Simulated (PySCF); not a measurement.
## Computed properties of B(F)(Me)2(NH3) (C2H9BFN), SMILES CB(C)F.N (of its parts, which are bonded in the computed structure), neutral, multiplicity 1

B(F)(Me)2(NH3) (C2H9BFN), SMILES CB(C)F.N (of its parts, which are bonded in the computed structure), neutral, multiplicity 1. The structure is a stationary point at B3LYP-D3(BJ)/def2-SVP. Other conformers were not sampled. All values are computed for the isolated molecule unless a solvent is named; none is compared with measurement here.

**Structure.** The optimised structure has Cs symmetry. All 36 harmonic modes at B3LYP-D3(BJ)/def2-SVP (PySCF) are real, so it is a minimum.

**Vibrations.** The strongest infrared lines (harmonic, unscaled, degenerate partners summed) lie at 1261 cm⁻¹ (174 km/mol, H 83 %, N 17 %), 1181 cm⁻¹ (156 km/mol, B 63 %, H 20 %, F 9 %), 981 cm⁻¹ (125 km/mol, H 42 %, B 36 %, C 21 %). The softest mode is at 157 cm⁻¹ and the zero-point energy is 74.9 kcal/mol.

**Electronic structure.** ωB97X/def2-TZVP (PySCF) places the frontier levels at -9.88 and 2.07 eV, a gap of 11.95 eV, and gives a dipole moment of 5.16 D and a mean polarisability of 51.0 bohr³. PBE/def2-TZVP (PySCF) at the same geometry gives -5.97 and -0.81 eV, so its gap is 6.79 eV narrower. An orbital gap is neither the optical nor the fundamental gap.

**Excitations.** TDA-B3LYP/def2-SVPD (PySCF) has S1 at 5.84 eV (212 nm, f = 0.016, weak); the most intense of the 10 singlets computed lies at 6.90 eV (f = 0.07). T1 (TDA) is at 5.79 eV, 0.05 eV under S1. TDA-PBE/def2-SVPD (PySCF) puts S1 at 5.05 eV. No vertical singlet excitation falls in the visible range (under 3.1 eV).

**NMR.** GIAO shifts at KT2/pcSseg-1 (PySCF) (non-relativistic, atoms alike by connectivity averaged): ¹³C at 7.3 ppm against TMS; ¹H from 0.0 to 2.3 ppm against TMS; ¹⁹F at -218.3 ppm against CFCl3; ¹¹B at -5.1 ppm against BF3.
